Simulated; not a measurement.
Mc, configuration [Rn] 5f14 6d10 7s2 7p3 (a chosen configuration; the ground configuration is not known). Method: scalar-relativistic Kohn-Sham, PBEsol, spin-polarised, spherical densities, finite nucleus; open shells are filled with parallel spins first (spin-orbit coupling, left out, can overturn this in heavy ions); Fermi nuclear charge, rms radius 6.1 fm (estimated from 0.836 A^(1/3) + 0.57 fm); computed with a radial shooting solver on a logarithmic mesh with Libxc functionals.

Unscreened Slater integrals over Kohn-Sham orbitals (eV). They are taken over the spin-up orbitals.

| integral | value |
|---|---|
| F0(7p,7p) | 7.6382 |
| F2(7p,7p) | 4.1111 |
| F0(7p,7s) | 8.9599 |
| G1(7p,7s) | 4.1839 |
| F0(7p,6d) | 9.4506 |
| F2(7p,6d) | 3.0685 |
| G1(7p,6d) | 1.3289 |
| G3(7p,6d) | 1.0559 |
| F0(7p,6p) | 9.7304 |
| F2(7p,6p) | 2.1472 |
| G0(7p,6p) | 0.30456 |
| G2(7p,6p) | 0.42506 |
| F0(7s,7s) | 11.840 |
| F0(7s,6d) | 13.415 |
| G2(7s,6d) | 4.5005 |
| F0(7s,6p) | 14.314 |
| G1(7s,6p) | 1.7328 |
| F0(6d,6d) | 16.620 |
| F2(6d,6d) | 8.8782 |
| F4(6d,6d) | 5.9872 |
| F0(6d,6p) | 18.861 |
| F2(6d,6p) | 9.4224 |
| G1(6d,6p) | 10.685 |
| G3(6d,6p) | 6.7675 |
| F0(6p,6p) | 22.700 |
| F2(6p,6p) | 12.454 |

Derived for the open shells (J is the average intra-shell exchange parameter used in DFT+U). 7p: J = F2/5 = 0.8222 eV.

The calculation behind this took 2.7 s on one thread (processor not recorded).
